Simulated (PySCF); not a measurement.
Compound: C4H8N2O.
Numbering: `[H]/[N:3]=[C:2](/[CH3:1])[CH2:4][NH:5][CH:6]=[O:7]` (hydrogens: H8, H9, H10 on C1; H11 on N3; H12, H13 on C4; H14 on N5; H15 on C6)

Geometry (GFN2-xTB, Å), atoms numbered from 1 in this order:
```
atom  x, y, z in Å
C1    -2.280   -0.369   -0.182
C2    -0.948    0.043    0.353
N3    -0.860    0.462    1.532
C4     0.204   -0.101   -0.629
N5     1.392    0.604   -0.205
C6     2.525   -0.043    0.133
O7     2.680   -1.236    0.088
H8    -2.579    0.296   -0.991
H9    -3.021   -0.323    0.610
H10   -2.227   -1.381   -0.578
H11    0.080    0.708    1.841
H12   -0.109    0.242   -1.620
H13    0.480   -1.159   -0.696
H14    1.339    1.608   -0.133
H15    3.318    0.657    0.455
```

Level of theory: PBE0/def2-SVPD in PySCF (dipole) on a GFN2-xTB geometry, gas phase.

Masses are those of the commonest isotopes; rigid-rotor values at the optimised geometry. The values belong to one conformer with, in the numbering `[H]/[N:3]=[C:2](/[CH3:1])[CH2:4][NH:5][CH:6]=[O:7]`, C1–C2–C4–N5 166°, C2–C4–N5–C6 114°, C4–N5–C6–O7 2°.

Problem. What are A, B and C (GHz)?

Solution. Ia = 83.11, Ib = 354.31, Ic = 375.49 u·Å²; 505379 MHz·u·Å²/I gives 6081, 1426 and 1346 MHz, that is A = 6.0805, B = 1.4264, C = 1.3459 GHz.

Problem. Classify the top.

Solution. A near-prolate asymmetric top. Ray's parameter κ = (2B − A − C)/(A − C) = -0.966; −1 is the prolate and +1 the oblate limit.

Problem. Is it planar, by Δ = Ic − Ia − Ib?

Solution. Not planar: Δ = Ic − Ia − Ib = -61.94 u·Å². For a rigid frame Δ = −2 Σ m c², so Σ m c² = 30.97 u·Å² lies off the ab plane: 6.42 from hydrogen and 24.55 from heavier atoms. The atom farthest from that plane is 1.61 Å away.

Problem. Give the other two planar moments, Paa and Pbb, and the rms extents of the mass along the axes.

Solution. Paa = Σ m a² = (Ib + Ic − Ia)/2 = 323.34 and Pbb = Σ m b² = (Ia + Ic − Ib)/2 = 52.14 u·Å². With the mass M = 100.06 u, the rms extents √(P/M) along a, b and c are 1.80, 0.72, 0.56 Å.

Problem. Where do the levels up to J = 2 lie, in MHz?

Solution. Above 0(0,0):
J = 1: 1(0,1) 2772, 1(1,1) 7426, 1(1,0) 7507
J = 2: 2(0,2) 8316, 2(1,2) 12891, 2(1,1) 13132, 2(2,1) 27094, 2(2,0) 27095
The levels of one J sum to (2J + 1)J(J + 1)(A + B + C)/3.

Problem. Which lines would a microwave search look for?

Solution. The dipole components are |μa| = 0.87 D, |μb| = 0.26 D, |μc| = 3.52 D. The squared components, which scale the intensities, stand as 0.06 : 0.01 : 1.00 (a : b : c). Some lines, for components of 0.1 D or more:

```tsv
type	branch	J(Ka,Kc)	MHz	lower level (cm⁻¹)
b	R	2(0,2) ← 1(1,1)	889	0.248
b	R	3(0,3) ← 2(1,2)	3738	0.430
c	Q	3(1,3) ← 3(0,3)	4458	0.555
c	Q	1(1,1) ← 1(0,1)	4654	0.092
b	Q	1(1,0) ← 1(0,1)	4735	0.092
b	Q	2(1,1) ← 2(0,2)	4816	0.277
b	Q	3(1,2) ← 3(0,3)	4940	0.555
a	R	2(1,2) ← 1(1,1)	5464	0.248
a	R	2(0,2) ← 1(0,1)	5544	0.092
a	R	2(1,1) ← 1(1,0)	5625	0.250
b	R	1(1,1) ← 0(0,0)	7426	0.000
a	R	3(1,3) ← 2(1,2)	8196	0.430
a	R	3(2,1) ← 2(2,0)	8321	0.904
b	R	2(1,2) ← 1(0,1)	10118	0.092
c	R	3(1,2) ← 2(0,2)	13253	0.277
b	Q	3(2,1) ← 3(1,2)	13848	0.719
c	Q	2(2,1) ← 2(1,1)	13962	0.438
b	Q	2(2,0) ← 2(1,1)	13964	0.438
b	Q	2(2,1) ← 2(1,2)	14204	0.430
b	R	2(2,0) ← 1(1,1)	19669	0.248
c	R	3(2,1) ← 2(1,1)	22285	0.438
b	Q	3(3,1) ← 3(2,2)	23473	1.181
b	R	3(3,1) ← 2(2,0)	31788	0.904
c	R	3(3,0) ← 2(2,0)	31788	0.904
b	R	3(3,0) ← 2(2,1)	31789	0.904
```

GFN2-xTB frequencies: not computed here. No vibrational averaging or centrifugal distortion is included, and the geometry carries the error of its method. A rigid rotor knows nothing of internal rotation, which can split or shift real lines. Quadrupole hyperfine structure (14N) is left out.

The TDDFT PBE0/def2-SVPD run behind this (15 atoms in its input) took 17 s (wall time) on one thread of AMD EPYC 9R45, with a peak memory of 0.85 GiB. The host was shared, so the time is rough.
